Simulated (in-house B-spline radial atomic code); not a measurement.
Removing one electron from Fl¹¹²⁺

Closed shell 1s2. Computed with a B-spline radial code for spherical atoms: Koopmans values of Dirac-Hartree-Fock plus a diagonal self-energy, in second order or with its direct term screened (direct RPA, with the hole-particle interaction, or full time-dependent Hartree-Fock), linearised in energy; no-pair Dirac-Coulomb Hamiltonian, finite nucleus. Shifts add to the Koopmans value (the ΔSCF shift is orbital relaxation alone); the final value takes TDHF screening with Breit and QED.

The configuration is carried over from the isoelectronic series.

Command:
```bash
python run_mb.py task.json out
```
Settings (nuclear radius in fm, box in bohr, cutoff in hartree):
```
basis_form          2
Z                   114
core_configuration  1s2
rms_radius          6.10357
mass_number         290
speed_of_light      137.036
box_radius          1.457
lmax                7
intervals           54
virtual_cutoff      51984.0
```

Cost of the run: 0.5 s on 1 thread of Arm Neoverse V1 (shared host).

Energies in eV:

```json
{"subshell": "1s1/2", "Koopmans": "222415.36", "ΔSCF shift": "-3.832", "second order": "?", "direct RPA": "?", "hole-particle": "?", "TDHF": "?", "Breit + QED": "?", "final": "?"}
```

**Question.** What does the self-energy do to 1s1/2?

**Answer.** It shifts the removal energy by -1.884 eV in second order, -1.820 with direct RPA, -1.883 with the hole-particle term and -1.898 with TDHF screening (quasi-particle weight 1.000); Breit and QED add -1294.511 eV. The final value is 221118.95 eV. Recoil and two-electron QED terms are left out.
